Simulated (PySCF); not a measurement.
PySCF input (BP86/def2-TZVPD):

```python
from pyscf import gto, scf, dft

mol = gto.M(
    atom='''
    F    -1.12968485   -0.21998396    0.01408414
    C    -0.02344835    0.49606341    0.02044072
    F     1.14531708   -0.11072499   -0.02771129
    ''',
    basis='def2-tzvpd',
    charge=0,
    spin=2,
    verbose=4,
)

mf = dft.UKS(mol, xc='bp86').density_fit(auxbasis='def2-universal-jkfit')
mf.grids.level = 3
mf.conv_tol = 1e-9
mf.max_cycle = 100
mf.max_memory = 1500
mf.kernel()
if not mf.converged:
    mf = mf.newton()
    mf.kernel(mf.make_rdm1())
for _ in range(2):
    mo, _, stable, _ = mf.stability(return_status=True)
    if stable:
        break
    mf.kernel(mf.make_rdm1(mo, mf.mo_occ))
mf.analyze()
```

Output:

```
PySCF version 2.14.0

[INPUT] verbose = 4
[INPUT] num. atoms = 3
[INPUT] num. electrons = 24
[INPUT] charge = 0
[INPUT] spin (= nelec alpha-beta = 2S) = 2
[INPUT] symmetry False subgroup None
[INPUT] Mole.unit = angstrom
[INPUT] Symbol           X                Y                Z      unit          X                Y                Z       unit  Magmom
[INPUT]  1 F     -1.129684850000  -0.219983960000   0.014084140000 AA   -2.134794973570  -0.415709436197   0.026615167300 Bohr   0.0
[INPUT]  2 C     -0.023448350000   0.496063410000   0.020440720000 AA   -0.044310959573   0.937423985318   0.038627362589 Bohr   0.0
[INPUT]  3 F      1.145317080000  -0.110724990000  -0.027711290000 AA    2.164335606987  -0.209239906245  -0.052366748658 Bohr   0.0

nuclear repulsion = 62.1856752500277
number of shells = 41
number of NR pGTOs = 162
number of NR cGTOs = 117
basis = def2-tzvpd
ecp = {}

******** <class 'pyscf.df.df_jk.DFUKS'> ********
method = DFUKS
initial guess = minao
damping factor = 0
level_shift factor = 0
DIIS = <class 'pyscf.scf.diis.CDIIS'>
diis_start_cycle = 1
diis_space = 8
diis_damp = 0
SCF conv_tol = 1e-09
SCF conv_tol_grad = None
SCF max_cycles = 100
direct_scf = False
number electrons alpha = 13  beta = 11
XC library pyscf.dft.libxc version 7.1.2
    S. Lehtola, C. Steigemann, M. J. T. Oliveira, and M. A. L. Marques,  SoftwareX 7, 1–5 (2018)
XC functionals = bp86
    A. D. Becke,  Phys. Rev. A 38, 3098 (1988)
    J. P. Perdew,  Phys. Rev. B 33, 8822 (1986)
    J. P. Perdew,  Phys. Rev. B 34, 7406–7406 (1986)
radial grids:
    Treutler-Ahlrichs [JCP 102, 346 (1995); DOI:10.1063/1.469408] (M4) radial grids

becke partition: Becke, JCP 88, 2547 (1988); DOI:10.1063/1.454033
pruning grids: <function nwchem_prune>
grids dens level: 3
symmetrized grids: False
atomic radii adjust function: <function treutler_atomic_radii_adjust>
small_rho_cutoff = 0
Set gradient conv threshold to 3.16228e-05
tot grids = 42648
init E= -238.098873867214
  alpha nocc = 13  HOMO = -0.103497592893508  LUMO = 0.0111466269907226
  beta  nocc = 11  HOMO = -0.446161635101029  LUMO = -0.249062384471056

WARN: HOMO -0.103497592893508 >= LUMO -0.249062384471056

cycle= 1 E= -237.673854379526  delta_E= 0.425  |g|= 0.394  |ddm|= 1.09
  alpha nocc = 13  HOMO = -0.192406443483026  LUMO = 0.014533060545638
[...]
WARN: HOMO -0.167798475084656 >= LUMO -0.192037022943786

Extra cycle  E= -237.723913554506  delta_E= -1.14e-13  |g|= 7.44e-07  |ddm|= 5.8e-07
converged SCF energy = -237.723913554506  <S^2> = 2.0030484  2S+1 = 3.0020316
uhf_internal: lowest eigs of H = [0.82367531 0.82744304 0.8345513 ]
<class 'pyscf.df.df_jk.DFUKS'> wavefunction is stable in the internal stability analysis
**** SCF Summaries ****
Total Energy =                        -237.723913554506282
Nuclear Repulsion Energy =              62.185675250027700
One-electron Energy =                 -452.371866781024380
Two-electron Energy =                  152.462277976490384
Two-electron Coulomb Energy =          178.723941188534013
DFT Exchange-Correlation Energy =      -26.261663212043619
HOMO-LUMO gap [eV] =                    -0.659564482359056
**** MO energy ****
                             alpha | beta                alpha | beta
MO #1   energy= -24.3543894838263  | -24.3474300587822  occ= 1 | 1
MO #2   energy= -24.3543792434223  | -24.34742033258    occ= 1 | 1
MO #3   energy= -10.0825204209967  | -10.0547571793189  occ= 1 | 1
MO #4   energy= -1.21344440597302  | -1.19803128486452  occ= 1 | 1
MO #5   energy= -1.16996770641991  | -1.15665915929437  occ= 1 | 1
MO #6   energy= -0.641183710833033 | -0.611234094874838 occ= 1 | 1
MO #7   energy= -0.553630956620779 | -0.536281854783802 occ= 1 | 1
MO #8   energy= -0.492694555331118 | -0.46323204883204  occ= 1 | 1
MO #9   energy= -0.491555533124713 | -0.460163356804064 occ= 1 | 1
MO #10  energy= -0.424326181720833 | -0.40831027036633  occ= 1 | 1
MO #11  energy= -0.41152426322596  | -0.4035632005091   occ= 1 | 1
MO #12  energy= -0.308138692428244 | -0.192037022943786 occ= 1 | 0
MO #13  energy= -0.167798475084656 | -0.0555906224026224 occ= 1 | 0
MO #14  energy= 0.00654750157402262 | 0.0192591189622959 occ= 0 | 0
MO #15  energy= 0.0433636477165725 | 0.0485935598020514 occ= 0 | 0
MO #16  energy= 0.0539672103850033 | 0.0672799688085835 occ= 0 | 0
MO #17  energy= 0.0687538737847788 | 0.0768095683925253 occ= 0 | 0
MO #18  energy= 0.0903583181703    | 0.113875002905963  occ= 0 | 0
MO #19  energy= 0.109036907277524  | 0.115513005543642  occ= 0 | 0
MO #20  energy= 0.109777654075668  | 0.121034287093901  occ= 0 | 0
MO #21  energy= 0.122831585288863  | 0.122271731533202  occ= 0 | 0
MO #22  energy= 0.146925806113673  | 0.172386423829703  occ= 0 | 0
MO #23  energy= 0.184759053626994  | 0.207923696330638  occ= 0 | 0
MO #24  energy= 0.202067733481908  | 0.22172798382172   occ= 0 | 0
MO #25  energy= 0.245995624017254  | 0.254979924454247  occ= 0 | 0
MO #26  energy= 0.271869252954774  | 0.297174072321192  occ= 0 | 0
MO #27  energy= 0.293194890733346  | 0.304896891239006  occ= 0 | 0
MO #28  energy= 0.296242717601179  | 0.315463478244426  occ= 0 | 0
MO #29  energy= 0.308823857243395  | 0.32491306268454   occ= 0 | 0
MO #30  energy= 0.312699502084215  | 0.348006478781541  occ= 0 | 0
MO #31  energy= 0.33534194487816   | 0.349977344410106  occ= 0 | 0
MO #32  energy= 0.38838437411488   | 0.401881796088952  occ= 0 | 0
MO #33  energy= 0.400121579812249  | 0.405985502046518  occ= 0 | 0
MO #34  energy= 0.469983953121364  | 0.47484105995964   occ= 0 | 0
MO #35  energy= 0.516060890416091  | 0.522888030762853  occ= 0 | 0
MO #36  energy= 0.540689177610978  | 0.542798938064914  occ= 0 | 0
MO #37  energy= 0.543348230023271  | 0.549549379084065  occ= 0 | 0
MO #38  energy= 0.577477127494723  | 0.587462133128805  occ= 0 | 0
MO #39  energy= 0.580871015302264  | 0.590916867628911  occ= 0 | 0
MO #40  energy= 0.58478317567377   | 0.59750384059574   occ= 0 | 0
MO #41  energy= 0.632385112241693  | 0.634256887257457  occ= 0 | 0
MO #42  energy= 0.703061260093509  | 0.717711352416423  occ= 0 | 0
MO #43  energy= 0.729127695243019  | 0.742956821905359  occ= 0 | 0
MO #44  energy= 0.755904978923827  | 0.805491010654651  occ= 0 | 0
MO #45  energy= 0.790730688477758  | 0.808462271706417  occ= 0 | 0
MO #46  energy= 0.823069835297964  | 0.859035949399289  occ= 0 | 0
MO #47  energy= 0.913363566993564  | 0.933144711317427  occ= 0 | 0
MO #48  energy= 0.940072977595702  | 0.947280865455367  occ= 0 | 0
MO #49  energy= 0.942333872135937  | 0.988256968364958  occ= 0 | 0
MO #50  energy= 0.964048208713815  | 0.993708179561137  occ= 0 | 0
MO #51  energy= 1.04230791055513   | 1.04700519176842   occ= 0 | 0
MO #52  energy= 1.08137729458604   | 1.09015766464451   occ= 0 | 0
MO #53  energy= 1.08831767732243   | 1.10466575732681   occ= 0 | 0
MO #54  energy= 1.09857115663403   | 1.13295966035804   occ= 0 | 0
MO #55  energy= 1.17258571935671   | 1.22084141784433   occ= 0 | 0
MO #56  energy= 1.25899854588594   | 1.28804552265221   occ= 0 | 0
MO #57  energy= 1.45957136743014   | 1.5487059044652    occ= 0 | 0
MO #58  energy= 1.48380825942845   | 1.57724574094271   occ= 0 | 0
MO #59  energy= 1.99223976917595   | 2.00829058289776   occ= 0 | 0
MO #60  energy= 1.99899507129903   | 2.01876919636423   occ= 0 | 0
MO #61  energy= 2.0205174538202    | 2.03760055414944   occ= 0 | 0
MO #62  energy= 2.0209074380495    | 2.04117147098391   occ= 0 | 0
MO #63  energy= 2.04164573755599   | 2.06358485581368   occ= 0 | 0
MO #64  energy= 2.15398390226285   | 2.19020724939827   occ= 0 | 0
MO #65  energy= 2.17080738424202   | 2.19592789069052   occ= 0 | 0
MO #66  energy= 2.19737886831911   | 2.21718933726742   occ= 0 | 0
MO #67  energy= 2.2939989654453    | 2.32114760809388   occ= 0 | 0
MO #68  energy= 2.39726943551118   | 2.4523977417729    occ= 0 | 0
MO #69  energy= 2.54703976997967   | 2.58216729441163   occ= 0 | 0
MO #70  energy= 2.55420124631071   | 2.59695504480687   occ= 0 | 0
MO #71  energy= 2.67223588168917   | 2.7560467174414    occ= 0 | 0
MO #72  energy= 2.84497986950057   | 2.89098373095522   occ= 0 | 0
MO #73  energy= 2.91781036949191   | 2.98052016144334   occ= 0 | 0
MO #74  energy= 2.94233358815683   | 3.01160402343511   occ= 0 | 0
MO #75  energy= 2.94304753518861   | 3.04472581229984   occ= 0 | 0
MO #76  energy= 3.06602242221274   | 3.0806777239025    occ= 0 | 0
MO #77  energy= 3.07132142080852   | 3.16931143696572   occ= 0 | 0
MO #78  energy= 3.08054561904302   | 3.1700350284839    occ= 0 | 0
MO #79  energy= 3.13402851702577   | 3.18444278524654   occ= 0 | 0
MO #80  energy= 3.16567603401665   | 3.26741376114235   occ= 0 | 0
MO #81  energy= 3.26006945064774   | 3.32594379804373   occ= 0 | 0
MO #82  energy= 3.49300649760434   | 3.51098843942972   occ= 0 | 0
MO #83  energy= 3.58116025996608   | 3.63084622908157   occ= 0 | 0
MO #84  energy= 3.61248279257332   | 3.65772665035759   occ= 0 | 0
MO #85  energy= 3.63894101574625   | 3.67912001625479   occ= 0 | 0
MO #86  energy= 3.86406364238722   | 3.87706612383687   occ= 0 | 0
MO #87  energy= 3.93511411301534   | 3.95807708124406   occ= 0 | 0
MO #88  energy= 3.97087323313876   | 4.01054017667791   occ= 0 | 0
MO #89  energy= 4.9907991454873    | 5.02474937296245   occ= 0 | 0
MO #90  energy= 5.23446099153108   | 5.26413501105841   occ= 0 | 0
MO #91  energy= 6.66379000601309   | 6.67381220628253   occ= 0 | 0
MO #92  energy= 6.66833017464712   | 6.67948636845025   occ= 0 | 0
MO #93  energy= 6.66857888298569   | 6.68137698484392   occ= 0 | 0
MO #94  energy= 6.67122657979768   | 6.68419391304693   occ= 0 | 0
MO #95  energy= 6.69054242096849   | 6.70542415237089   occ= 0 | 0
MO #96  energy= 6.75045278031302   | 6.7631506845055    occ= 0 | 0
MO #97  energy= 6.79631818211495   | 6.81109251903887   occ= 0 | 0
MO #98  energy= 6.82946061454848   | 6.84009629156227   occ= 0 | 0
MO #99  energy= 6.92044269115282   | 6.93043362687227   occ= 0 | 0
MO #100 energy= 7.1251082574813    | 7.14634560042451   occ= 0 | 0
MO #101 energy= 7.15803767837854   | 7.17581130327698   occ= 0 | 0
MO #102 energy= 7.1851579557569    | 7.20606751106674   occ= 0 | 0
MO #103 energy= 7.3192933907785    | 7.33717878858109   occ= 0 | 0
MO #104 energy= 7.44197913523615   | 7.45814988487532   occ= 0 | 0
```
